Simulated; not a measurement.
Initial-state core-level shifts of neutral astatine when its valence configuration changes from [Hg] 6p5. Calculated with a radial shooting solver on a logarithmic mesh with Libxc functionals: Dirac Kohn-Sham, PBE, spin-unpolarised, spherical densities, finite nucleus; open shells fill j = l - 1/2 first; Fermi nuclear charge, rms radius 5.5391 fm. Shifts are changes of the shell-averaged eigenvalues in eV (positive: less bound); the change of the density at the nucleus, which sets a Mossbauer isomer shift, is in e/bohr^3, on a base of 3.503e+06.

| valence | 2p | 3p | 5s | 5p | density at nucleus |
|---|---|---|---|---|---|
| [Xe] 4f14 5d9 6s2 6p6 | -6.983 | -6.856 | -6.046 | -5.659 | +127.1 |
| [Xe] 4f14 5d10 6s1 6p6 | -1.935 | -1.946 | -1.912 | -1.888 | -445.5 |
| [Xe] 4f13 5d10 6s2 6p6 | -24.208 | -26.783 | -11.149 | -9.512 | +438.8 |
| [Xe] 4f14 5d10 6s1.5 6p5.5 | -0.977 | -0.983 | -0.966 | -0.954 | -219.4 |

Timing: 5 timed runs behind this took 0.21 to 0.22 s of wall time each (median 0.22 s), on one thread (processor not recorded).
